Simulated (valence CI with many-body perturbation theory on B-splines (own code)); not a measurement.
Results of a calculation; reference values are marked as such.
# Pa LVIII: what each term of the Hamiltonian does

Method: valence CI with perturbative core correlation (CI+MBPT): six valence electrons over a frozen Dirac-Fock core [Ar] 3d10, a basis of 9 s, 9 p, 8 d, 6 f, 3 g, 1 h functions for each j, with the one-electron correlation potential Σ1, the two-electron term Σ2, the three-electron term Σ3, Breit, model QED; selected CI, second order for the rest, scaled by the run's own slope (own B-spline code, finite nucleus).

The last digits are not significant, and no measured levels were compared; by estimate large intervals hold to a few tenths of a per cent, small ones and those within an open d or f shell to about a per cent. Among the levels kept, up to 620 cm⁻¹ of a level comes from second order outside the variational space, and about a tenth of that is noise between levels of different J, which matters for small intervals.

Each rung adds one term. CI alone is the Dirac-Coulomb CI over the frozen core; QED comes last and gives the full result, which names the levels. Energies are above (4s^2 4p1/2^2 4p3/2^2) J=2 on the same rung, in × 10³ cm⁻¹.

Levels are named by their leading jj configuration (3d3/2^4 stands for four electrons in 3d with j = 3/2), which in mixed levels can hold well under half, so a name can repeat and another be missing. Letters in brackets count levels of one name in rising energy.

```csv
Level,CI alone,+ Σ1,+ Σ2,+ Σ3,+ Breit,Full
(4s^2 4p1/2^2 4p3/2^2) J=0,97.40,97.41,96.49,96.13,96.91,96.85
(4s^2 4p1/2^2 4p3/2 4d3/2) J=2,1754.4,1751.7,1749.5,1749.9,1746.2,1740.7
(4s^2 4p1/2^2 4p3/2 4d3/2) J=0,1786.3,1783.6,1781.1,1781.5,1779.0,1773.5
(4s^2 4p1/2^2 4p3/2 4d3/2) J=1,1796.2,1793.5,1790.4,1790.8,1787.2,1781.6
(4s^2 4p1/2^2 4p3/2 4d3/2) J=3,1800.5,1797.8,1795.3,1795.6,1790.9,1785.5
(4s^2 4p1/2^2 4p3/2 4d5/2) J=4,2257.1,2255.8,2253.1,2253.6,2240.4,2236.1
(4s^2 4p1/2^2 4p3/2 4d5/2) J=2,2303.0,2301.8,2297.1,2297.5,2284.9,2280.5
(4s^2 4p1/2 4p3/2^3) J=1,2321.0,2324.7,2328.6,2328.7,2304.1,2305.5
(4s^2 4p1/2 4p3/2^3) J=2,2369.1,2372.8,2375.8,2375.8,2350.6,2352.0
(4s^2 4p1/2^2 4p3/2 4d5/2) J=3,2419.2,2417.9,2408.7,2408.5,2395.6,2391.2
(4s^2 4p1/2^2 4p3/2 4d5/2) J=1,2460.2,2458.9,2451.2,2450.8,2439.1,2434.7
(4s^2 4p1/2^2 4d3/2^2) J=2,3543.9,3538.5,3533.4,3534.3,3526.9,3515.9
(4s 4p1/2^2 4p3/2^3) J=2,3550.3,3552.6,3553.2,3553.8,3545.9,3525.8
(4s^2 4p1/2^2 4d3/2^2) J=0,3645.2,3639.8,3633.6,3634.1,3627.9,3616.9
(4s 4p1/2^2 4p3/2^3) J=1,3690.0,3692.2,3689.3,3689.8,3680.9,3662.0
(4s^2 4p1/2 4p3/2^2 4d3/2) J=2 [a],4025.8,4026.8,4028.5,4029.4,4000.4,3996.4
(4s^2 4p1/2 4p3/2^2 4d3/2) J=1 [a],4027.1,4028.1,4029.4,4030.3,4002.0,3997.6
(4s^2 4p1/2 4p3/2^2 4d3/2) J=0,4034.2,4035.2,4036.7,4037.6,4008.8,4004.6
(4s^2 4p1/2 4p3/2^2 4d3/2) J=3 [a],4070.1,4071.1,4072.4,4073.1,4042.9,4038.9
(4s^2 4p1/2^2 4d3/2 4d5/2) J=3,4078.8,4075.0,4067.8,4068.6,4052.0,4042.4
(4s^2 4p1/2^2 4d3/2 4d5/2) J=4,4107.3,4103.8,4097.7,4098.4,4080.7,4071.7
(4s^2 4p1/2 4p3/2^2 4d3/2) J=4,4111.8,4112.8,4113.8,4114.2,4083.2,4079.1
(4s^2 4p1/2^2 4d3/2 4d5/2) J=2,4124.3,4120.5,4112.2,4112.9,4096.5,4086.8
(4s^2 4p1/2^2 4d3/2 4d5/2) J=1,4152.4,4148.5,4139.1,4139.7,4124.6,4114.7
(4s^2 4p1/2 4p3/2^2 4d3/2) J=2 [b],4173.9,4174.9,4174.7,4174.9,4146.0,4141.9
(4s^2 4p1/2 4p3/2^2 4d3/2) J=3 [b],4271.8,4272.9,4266.1,4266.0,4236.2,4232.2
(4s^2 4p1/2^2 4p3/2 4f5/2) J=3,4281.9,4280.0,4273.3,4271.5,4254.1,4248.1
(4s^2 4p1/2 4p3/2^2 4d3/2) J=2 [c],4288.5,4289.6,4281.5,4281.4,4253.1,4248.4
(4s^2 4p1/2 4p3/2^2 4d3/2) J=1 [b],4306.2,4307.4,4298.1,4298.0,4270.5,4265.2
(4s^2 4p1/2^2 4p3/2 4f5/2) J=2,4319.8,4317.9,4311.0,4308.8,4291.6,4285.8
(4s^2 4p1/2^2 4p3/2 4f5/2) J=1,4338.4,4336.6,4329.9,4327.6,4311.3,4305.6
```

(1) How does the ionisation energy move along the ladder, and which term matters most?

## Answers

(1) CI alone 3641.2, + Σ1 3642.9, + Σ2 3643.6, + Σ3 3642.9, + Breit 3639.7, + QED 3639.2 eV. The largest step is Breit, -3.2 eV. NIST lists 3637 ± 6 eV (theoretical).

Cost: the calculation behind this took 14 min on one thread of Intel Xeon at 2.3 GHz. The host was shared, so the time is rough.
